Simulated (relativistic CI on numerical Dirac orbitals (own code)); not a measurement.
## Radial parameters of Fr LXXI

Computed by Dirac-Coulomb-Breit CI, KLI orbitals optimised for each configuration, a model potential for QED, unscaled Slater integrals (own radial code, finite nucleus).

Slater integrals F^k, G^k are unscaled and averaged over j, outside the closed core [Ne]; ζ comes from projecting the Hamiltonian with its Breit term on Σ l·s of the shell.

- 3s2 3p5: ζ(3p) = 4.1442e+06 cm⁻¹; <r>(3p) = 0.1496, <r^2>(3p) = 0.02603 (bohr units).
- 3s2 3p4 3d: F^2(3p,3p) = 645380, ζ(3p) = 4.1426e+06, F^2(3p,3d) = 654770, G^1(3p,3d) = 681480, G^3(3p,3d) = 458960, ζ(3d) = 539660 cm⁻¹; <r>(3p) = 0.1496, <r^2>(3p) = 0.02606, <r>(3d) = 0.1341, <r^2>(3d) = 0.02075 (bohr units).
- 3s 3p5 3d: G^1(3s,3p) = 830580, ζ(3p) = 4.1427e+06, G^2(3s,3d) = 539300, F^2(3p,3d) = 654580, G^1(3p,3d) = 681370, G^3(3p,3d) = 458850, ζ(3d) = 541590 cm⁻¹; <r>(3s) = 0.1501, <r^2>(3s) = 0.02587, <r>(3p) = 0.1497, <r^2>(3p) = 0.02607, <r>(3d) = 0.1341, <r^2>(3d) = 0.02076 (bohr units).

Averages of the first 10 configurations, taken without configuration mixing, which lowers the lowest level and can move excited configurations by several eV; other configurations of the list can lie among them:

```
Configuration  Parity  States  Average energy above the lowest level (eV)
      3s2 3p5     odd       6                                       265.7
   3s2 3p4 3d    even     150                                       930.2
       3s 3p6    even       2                                      1059.2
    3s 3p5 3d     odd     120                                      1711.2
   3s 3p4 3d2    even    1350                                      2374.1
       3p6 3d    even      10                                      2521.0
3s2 3p3 3d 4p    even    1200                                      5035.2
   3s2 3p4 4s    even      30                                      4064.3
 3s 3p4 3d 4s    even     600                                      5498.8
       3p6 4s    even       2                                      5662.8
```

Time and hardware: the calculation behind this took 2.1 s of wall time on one thread of Arm Neoverse N1. The host was shared, so the time is rough.
